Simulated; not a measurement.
Q: The table gives one normalised radial function P(r) = r R(r) of U51+ in [Kr] 4d5 (r in bohr). Method: scalar-relativistic Kohn-Sham, BLYP, spin-polarised, spherical densities, finite nucleus; open shells are filled with parallel spins first (spin-orbit coupling, left out, can overturn this in heavy ions); Fermi nuclear charge, rms radius 5.8571 fm; computed with a radial shooting solver on a logarithmic mesh with Libxc functionals.

| r | P |
|---|---|
| 0.0006217 | 0.2364 |
| 0.0007065 | 0.2577 |
| 0.0007966 | 0.2790 |
| 0.0009054 | 0.3032 |
| 0.001029 | 0.3288 |
| 0.00117 | 0.3558 |
| 0.001329 | 0.3840 |
| 0.001499 | 0.4115 |
| 0.001703 | 0.4416 |
| 0.001936 | 0.4722 |
| 0.0022 | 0.5026 |
| 0.002501 | 0.5324 |
| 0.00282 | 0.5590 |
| 0.003205 | 0.5850 |
| 0.003642 | 0.6072 |
| 0.00414 | 0.6242 |
| 0.004668 | 0.6339 |
| 0.005305 | 0.6356 |
| 0.006029 | 0.6262 |
| 0.006853 | 0.6033 |
| 0.007788 | 0.5642 |
| 0.008781 | 0.5108 |
| 0.009981 | 0.4336 |
| 0.01134 | 0.3341 |
| 0.01289 | 0.2113 |
| 0.01465 | 0.0660 |
| 0.01652 | -0.0882 |
| 0.01878 | -0.2668 |
| 0.02134 | -0.4516 |
| 0.02426 | -0.6305 |
| 0.02757 | -0.7875 |
| 0.03108 | -0.8979 |
| 0.03533 | -0.9565 |
| 0.04015 | -0.9336 |
| 0.04563 | -0.8127 |
| 0.05186 | -0.5855 |
| 0.05848 | -0.2807 |
| 0.06646 | 0.1200 |
| 0.07554 | 0.5555 |
| 0.08585 | 0.9621 |
| 0.09758 | 1.2624 |
| 0.11 | 1.3786 |
| 0.125 | 1.2693 |
| 0.1421 | 0.8975 |
| 0.1615 | 0.2942 |
| 0.1836 | -0.4511 |
| 0.207 | -1.1593 |
| 0.2352 | -1.7837 |
| 0.2674 | -2.1521 |
| 0.3039 | -2.2052 |
| 0.3426 | -1.9905 |
| 0.3894 | -1.5726 |
| 0.4426 | -1.0889 |
| 0.503 | -0.6561 |
| 0.5717 | -0.3401 |
| 0.6446 | -0.1583 |
| 0.7326 | -0.0587 |
| 0.8327 | -0.0179 |
| 0.9464 | -0.0043 |
| 1.076 | -0.0008 |
| 1.213 | -0.0001 |
| 1.378 | 0.0000 |
| 1.567 | 0.0000 |

Which n and l does it have? It may be an empty orbital.

A: n = 4, l = 0: the number of nodes gives n - l - 1 = 3, the rise at small r (about r^(l+1), flatter next to the nucleus through relativity) gives l, and the extent must fit the shell. The curve is that of 4s up; the table hardly tells the two spins apart. 4s up: eigenvalue -3656.4 eV, 3 radial nodes at r = 0.0154, 0.0641, 0.170 bohr, <r> = 0.296 bohr, 90 % of the charge inside 0.420 bohr.

Cost: the run behind this took 0.21 s (wall time) on one thread (processor not recorded).
